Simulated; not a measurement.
Molecule: C₄H₅GeS, charge -1, multiplicity 1. It need not be the lowest isomer of its formula. Whether it binds its extra electron was not tested at this geometry. 
Structure (B3LYP-D3(BJ)/def2-TZVP minimum search):
```
C
C 1 1.3850
H 2 1.0886 1 119.44
C 2 1.4380 3 123.07 1 180.00
C 4 1.3589 2 107.49 3 -180.00
H 5 1.0834 4 130.28 2 -180.00
S 1 1.7258 2 110.61 3 180.00
Ge 1 1.9150 2 127.05 3 0.00
H 8 1.5505 1 109.11 2 0.00
H 8 1.5544 9 106.32 1 124.28
H 8 1.5544 9 106.32 10 111.45
```
Charge -1, spin multiplicity 1.

Basis-set convergence of Hartree-Fock and MP2 correlation energies (hartree) with the program. Correlated levels leave the core frozen unless marked. Spin-orbit coupling is left out. Frozen are the shells of the preceding noble gas and the d and f shells that filled before the atom's block. Non-relativistic. This anion needs diffuse functions, which these sets lack.

The Hartree-Fock reference is unstable (checked in the largest basis), which strains HF and MP2. 

```
basis       functions        E(HF)  E(corr, MP2)
----------  ---------  -----------  ------------
def2-SVP          131  -2626.67685      -0.76233
def2-TZVPP        284  -2627.25905      -0.94889
def2-QZVPP        537            …             …
```

Fill in the missing entries.


- def2-QZVPP, E(HF): -2627.32035
- def2-QZVPP, E(corr, MP2): -1.01437
